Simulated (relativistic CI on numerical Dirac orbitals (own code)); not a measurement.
**Inner-shell lines of La LII**

Method of calculation: Dirac-Coulomb-Breit CI, separate exchange-only KLI orbitals for each configuration, model QED, valence Slater integrals scaled by 0.85 (own radial code, finite nucleus).

CI space: 1s2 2s2 2p2, 1s 2s2 2p3, 1s 2s2 2p2 3p, 1s 2s 2p3 3p, 1s2 2s 2p3, 1s 2s 2p4. Levels of other configurations are missing.

The table holds the strongest lines. The upper levels have an inner-shell vacancy. Auger decay, open to those above the ionisation limit, is not computed, and radiative decays to configurations outside the model are missing too. Absolute energies can be off by a few tenths of a per cent, and at this charge the scaling can make term splittings too narrow, so close lines can change order. LS names give the leading component, which can be well under half, for lower levels too. Brackets number the levels in order of energy.

| E (eV) | Upper | Lower | A (s⁻¹) | gA (s⁻¹) |
| --- | --- | --- | --- | --- |
| 33430.1 | 1s 2s 2p4 5P_3 [24] | 1s2 2s 2p3 3D°_3 [9] | 2.19e+15 | 1.53e+16 |
| 33461.4 | 1s 2s 2p4 5P_3 [24] | 1s2 2s 2p3 5S°_2 [8] | 3.09e+15 | 2.16e+16 |
| 33465.0 | 1s 2s 2p4 3D_3 [33] | 1s2 2s 2p3 3P°_2 [14] | 3.79e+15 | 2.66e+16 |
| 33479.3 | 1s 2s2 2p3 3D°_3 [19] | 1s2 2s2 2p2 3P_2 [6] | 3.97e+15 | 2.78e+16 |
| 33874.0 | 1s 2s 2p4 5P_3 [24] | 1s2 2s 2p3 3P°_2 [4] | 2.36e+15 | 1.65e+16 |
| 33923.5 | 1s 2s 2p4 3D_1 [27] | 1s2 2s 2p3 3D°_1 [5] | 1.05e+16 | 3.15e+16 |
| 33928.5 | 1s 2s 2p4 3D_3 [33] | 1s2 2s 2p3 3D°_3 [9] | 5.68e+15 | 3.98e+16 |
| 33933.6 | 1s 2s 2p4 3P_2 [25] | 1s2 2s 2p3 3P°_2 [4] | 9.21e+15 | 4.61e+16 |
| 33937.7 | 1s 2s2 2p3 1P°_1 [17] | 1s2 2s2 2p2 3P_0 [1] | 7.73e+15 | 2.32e+16 |
| 33937.9 | 1s 2s 2p4 5P_2 [32] | 1s2 2s 2p3 5S°_2 [8] | 5.56e+15 | 2.78e+16 |
| 33942.8 | 1s 2s 2p4 1P_1 [37] | 1s2 2s 2p3 1D°_2 [12] | 9.83e+15 | 2.95e+16 |
| 33954.4 | 1s 2s 2p4 3S_1 [26] | 1s2 2s 2p3 3P°_2 [4] | 5.19e+15 | 1.56e+16 |
| 33957.5 | 1s 2s2 2p3 3S°_1 [20] | 1s2 2s2 2p2 3P_1 [2] | 9.70e+15 | 2.91e+16 |
| 33966.2 | 1s 2s2 2p3 1D°_2 [21] | 1s2 2s2 2p2 1D_2 [3] | 9.71e+15 | 4.85e+16 |
| 33969.8 | 1s 2s2 2p3 3P°_2 [30] | 1s2 2s2 2p2 3P_2 [6] | 6.25e+15 | 3.13e+16 |
| 33975.8 | 1s 2s 2p4 3D_2 [35] | 1s2 2s 2p3 3D°_3 [9] | 7.46e+15 | 3.73e+16 |
| 33977.5 | 1s 2s 2p4 1D_2 [39] | 1s2 2s 2p3 1D°_2 [12] | 4.60e+15 | 2.30e+16 |
| 33978.3 | 1s 2s 2p4 3S_1 [40] | 1s2 2s 2p3 3P°_2 [14] | 9.89e+15 | 2.97e+16 |
| 33984.0 | 1s 2s 2p4 3P_1 [34] | 1s2 2s 2p3 5S°_2 [8] | 8.45e+15 | 2.53e+16 |
| 33999.4 | 1s 2s2 2p3 1P°_1 [31] | 1s2 2s2 2p2 3P_2 [6] | 9.76e+15 | 2.93e+16 |

Cost: the run behind this took 0.45 s of wall time on one thread (processor not recorded).
